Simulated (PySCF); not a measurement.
Match the calculated data to a structure.

All candidates are C8H11P.

* 13C NMR: chemical shifts (computed TMS as zero) by class: 149.0 (1 C), 143.0 (2 C), 138.8 (2 C), 134.1 (1 C), 37.9 (1 C), 19.4 (1 C) ppm [GIAO PBE0/pcSseg-1]
* NMR, other nuclei: isotropic shieldings of nuclei other than C and H, by class: 390 (1 P) ppm [GIAO PBE0/pcSseg-1]
* Dipole: 1.11 D [PBE0/pcSseg-1]
* 1H NMR: chemical shifts (computed TMS as zero) by class: 6.79 (1 H), 6.75 (2 H), 6.43 (2 H), 6.14 (1 H), 5.98 (1 H), 3.14 (1 H), 0.92 (3 H) ppm [GIAO PBE0/pcSseg-1]
* Rotational structure: rotational constants A, B, C: 3.193, 0.940, 0.851 GHz [GFN2-xTB]

The electronic properties come from PySCF, for the isolated species, density fitting. Levels stand in brackets. One conformer (not necessarily the lowest) at the GFN2-xTB geometry, without solvent, vibrations or thermal averaging. GFN2-xTB frequencies show an imaginary mode (45i cm⁻¹), so this geometry is no minimum at that level. NMR classes are plain means over equivalent atoms (diastereotopic ones count apart unless rotation or inversion swaps them), as if these changed places fast.

Question: Which candidate is it?
A. `C=Cc1c[pH]c(C)c1C`
B. `C=CP1C=CC(C)C=C1`
C. `C=Cc1[pH]ccc1CC`

Answer: B. It is `C=CP1C=CC(C)C=C1`. Numbering: `[CH2:1]=[CH:2][P:3]1[CH:4]=[CH:5][CH:6]([CH3:7])[CH:8]=[CH:9]1`. 8 carbons fall into 6 classes; from least to most shielded: alkene CH carbon [C2] (149.0 ppm), alkene CH carbon [C5/C8] (143.0 ppm, 2 C, up to 2.2 ppm apart in this geometry), alkene CH carbon [C4/C9] (138.8 ppm, 2 C, up to 4.1 ppm apart in this geometry), terminal =CH2 carbon [C1] (134.1 ppm), allylic carbon [C6] (37.9 ppm), methyl carbon [C7] (19.4 ppm). Hydrogen classes from least to most shielded: 1 H on an alkene CH carbon, C2 (6.79 ppm), 2 H on 2 alkene CH carbons, C5/C8 (6.75 ppm), 2 H on 2 alkene CH carbons, C4/C9 (6.43 ppm), 1 H on a terminal =CH2 carbon, C1 (6.14 ppm), 1 H on a terminal =CH2 carbon, C1 (5.98 ppm), 1 H on an allylic carbon, C6 (3.14 ppm), 3 H on a methyl carbon, C7 (0.92 ppm). The other shieldings belong to: 390 ppm, phosphine phosphorus [P3]. The optimised geometry has point group C1 and is an asymmetric top.

The others, at the same levels:
- `C=Cc1[pH]ccc1CC` fails: it has 8 carbon classes against 6; its computed 13C shifts are 159.8 (1 C), 152.3 (1 C), 151.7 (1 C), 138.9 (1 C), 138.5 (1 C), 120.8 (1 C), 28.0 (1 C), 18.9 (1 C) ppm, 1H shifts are 7.13 (1 H), 7.10 (1 H), 6.77 (1 H), 5.98 (1 H), 5.34 (1 H), 5.04 (1 H), 2.67 (2 H), 1.13 (3 H) ppm and rotational constant A is 1.702 GHz (against 3.193 GHz).
- `C=Cc1c[pH]c(C)c1C` fails: it has 8 carbon classes against 6; its computed 13C shifts are 159.6 (1 C), 150.4 (1 C), 147.7 (1 C), 138.7 (1 C), 128.7 (1 C), 122.5 (1 C), 16.6 (1 C), 15.8 (1 C) ppm, 1H shifts are 6.88 (1 H), 6.84 (1 H), 6.16 (1 H), 5.53 (1 H), 5.09 (1 H), 2.28 (3 H), 2.19 (3 H) ppm and rotational constant A is 2.183 GHz (against 3.193 GHz).

Each candidate is one conformer, not necessarily the lowest. The conformers computed, where there is a choice (atom-mapped SMILES and torsion angles):
- `[CH2:1]=[CH:2][P:3]1[CH:4]=[CH:5][CH:6]([CH3:7])[CH:8]=[CH:9]1`: C1–C2–P3–C4 -179°
- `[CH2:1]=[CH:2][c:3]1[pH:4][cH:5][cH:6][c:7]1[CH2:8][CH3:9]`: C1–C2–C3–P4 -6°, C6–C7–C8–C9 99°
- `[CH2:1]=[CH:2][c:3]1[cH:4][pH:5][c:6]([CH3:7])[c:8]1[CH3:9]`: C1–C2–C3–C4 -21°

Cost: 3 timed runs behind this (PBE0/pcSseg-1 NMR shielding; inputs of 20 atoms) needed 41 to 63 s of wall time each, on one thread of various Arm Neoverse and Intel Xeon processors. The hosts were shared, so the times are rough.
